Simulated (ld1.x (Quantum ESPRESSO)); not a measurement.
## Scattering properties, TM potential for Am

americium, norm-conserving Troullier–Martins (Kleinman–Bylander form), made with ld1.x (Quantum ESPRESSO) 7.5 (PBEsol, fully relativistic). Core [Rn], reference 5f7 6d1 7s1 7p0. Waves: 7s (bound): rc 2.70 bohr; 7p (bound, empty): rc 4.20 bohr; 5f (bound): rc 1.10 bohr; 6d (bound): rc 4.20 bohr. Local part: the d channel. Core correction: a·sin(br)/r model core inside 1.00 bohr.

Open shells are filled in proportion to 2j + 1 (rel_dist='average').

The phase is arctan(r·u′/u) with u = r·R(r), unwrapped; energies in Ry, scanned from -2 to 5 Ry. A pole is an energy at which the radial function vanishes at the test radius. The pseudo phase is shifted by a multiple of π to meet the all-electron one at the reference energy, and phase errors are pseudo minus all-electron; the curves can meet again beyond the range given. Levels narrower than the energy grid can be missing from the lists of poles. Where the grid stepped over a known ghost or core level, its pole and its step of π were put in at the level’s energy. n/a: not evaluated, since a narrow level or a reset projector energy made the automatic matching unsafe.

```tsv
channel	radius (bohr)	reference energy (Ry)	poles, all-electron	poles, pseudo	unbroken range about the reference energy with phases within 0.05 rad	phase error 1 Ry above the reference energy (rad)
s	4.55	-0.28	0.16, 2.97	-0.32, 0.19, 3.10	-0.3 to 0.8	+0.035
p1/2	4.55	-0.10	0.67, 3.64	0.54, 1.14, 4.01	below 0.5	-2.811
p3/2	4.55	-0.06	1.01, 4.21	0.21, 1.17, 3.88	n/a	n/a
d3/2	4.55	-0.09	0.10, 2.15	0.14, 2.26	not even at the reference energy	+0.452
d5/2	4.55	-0.07	0.16, 2.25	0.14, 2.26	not even at the reference energy	+0.030
f5/2	4.55	-0.20	-0.18, 1.59, 4.20	-0.18, 1.61, 4.52	below 0.6	+0.053
f7/2	4.55	-0.11	-0.10, 1.62, 4.25	-0.10, 1.63, 4.55	below 0.6	+0.035
```

Note: ghost state, extra bound levels that the all-electron valence spectrum of the same l lacks: s at -4.3 eV. A true bound ghost makes a file unfit for plane-wave use.

Phases in the d5/2 channel:

```csv
E (Ry),all-electron,pseudo
-2.00,1.413,1.413
-1.76,1.402,1.403
-1.52,1.389,1.389
-1.28,1.371,1.371
-1.04,1.347,1.347
-0.80,1.310,1.311
-0.56,1.244,1.244
-0.32,1.064,1.056
-0.08,-0.560,-0.735
0.16,-1.569,-1.594
0.40,-1.754,-1.767
0.64,-1.935,-1.943
0.88,-2.399,-2.385
1.12,-3.807,-3.749
1.36,-4.381,-4.362
1.60,-4.550,-4.540
1.84,-4.632,-4.626
2.08,-4.684,-4.680
2.32,-4.724,-4.721
2.56,-4.760,-4.759
2.80,-4.798,-4.800
3.04,-4.847,-4.854
3.28,-4.923,-4.944
3.52,-5.088,-5.178
3.76,-5.746,-6.378
4.00,-7.221,-7.439
4.24,-7.577,-7.648
4.48,-7.691,-7.730
4.72,-7.749,-7.775
4.96,-7.785,-7.806
```

The phases are scanned on a grid, which can step over a narrow ghost, so a range of agreement may be shorter than given.

Run time: the calculation behind this took 3 s of wall time on one thread (processor not recorded).
